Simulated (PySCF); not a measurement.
Does the answer move with the share of exact exchange?

3-fluoropyridine, C5H4FN.
Atom-mapped SMILES: `[F:1][c:2]1[cH:3][cH:4][cH:5][n:6][cH:7]1` (hydrogens: H8 on C3; H9 on C4; H10 on C5; H11 on C7)

PySCF, pcSseg-1 basis, density fitting, gas phase, PBE0-D3(BJ)/def2-SVP geometry. One functional is left out:

```
functional  exact exchange (%)  HOMO energy (eV)  LUMO energy (eV)  dipole moment (D)
      BLYP                   0             -5.96             -1.85              1.952
      BP86                   0             -6.21             -2.13              1.981
      OPBE                   0             -6.07             -1.93              1.938
      PBE0                  25             -7.67             -1.12              2.054
 BHandHLYP                  50             -8.52             -0.06              2.131
```

Q: Predict the row of B3LYP (20 % exact exchange) by straight lines through the other rows, and check it.

A: 
```tsv
property	line	computed	computed − line	PBE0 (25 %), for comparison
HOMO energy (eV)	-7.14	-7.44	-0.30	-7.67
LUMO energy (eV)	-1.23	-1.30	-0.07	-1.12
dipole moment (D)	2.029	2.038	+0.009	2.054
```

Q: Which of these properties follows the share of exact exchange most closely, and which least?

A: Most closely the LUMO energy, least the dipole moment; the correlations over the tabulated rows are LUMO energy 0.991, HOMO energy -0.987, dipole moment 0.980. The LUMO energy moves by +0.377 eV for every 10 %. Functionals with the same share still differ in their other parts: at 0 % BLYP and BP86 differ by 0.28 eV in it.

Wall-clock times with 11 atoms in the input: BHandHLYP/pcSseg-1 NMR shielding, 14 s; B3LYP/pcSseg-1 NMR shielding, 14 s; PBE0/pcSseg-1 NMR shielding, 18 s; OPBE/pcSseg-1 NMR shielding, 19 s; BLYP/pcSseg-1 NMR shielding, 20 s; BP86/pcSseg-1 NMR shielding, 22 s. They ran on one thread (processor not recorded). This isn't a like-for-like benchmark.
